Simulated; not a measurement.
Basis-set extrapolation for `O=Cc1ccco1` (PBE0-D4/def2-TZVP geometry, frozen core). Multiplicity 1, RHF reference.

|  | def2-TZVPP | def2-QZVPP |
| --- | --- | --- |
| HF | -341.489885 | -341.504574 |
| MP2 correlation | -1.238360 | -1.325015 |
| CCSD(T) correlation | -1.312845 | not run |

Energies in hartree. Use E(X) = E(∞) + A·exp(−7.88·√X) for Hartree–Fock and E(X) = E(∞) + B·X^(−2.97) for correlation, with X = 3 and 4, and add CCSD(T) minus MP2 of the smaller set to the MP2 limit.

**Question.** What is the CCSD(T) energy at the basis-set limit?

**Answer.** HF limit: -341.504574 + (-0.014689) × 0.13774 = -341.50660. MP2 limit: -1.325015 + (-0.086655) × 0.74074 = -1.38920. Higher-order term: -1.312845 − (-1.238360) = -0.07449. Total: -342.97029 hartree, 439.9 kJ/mol below CCSD(T)/def2-TZVPP.

Wall-clock times of runs on this molecule (11 atoms): PBE0-D4/def2-TZVPP single point, 4 s; CCSD(T)/def2-TZVPP single point, 7.3 min. They ran on 4 threads of Arm Neoverse V1. The hosts were shared, and the program was a development build.
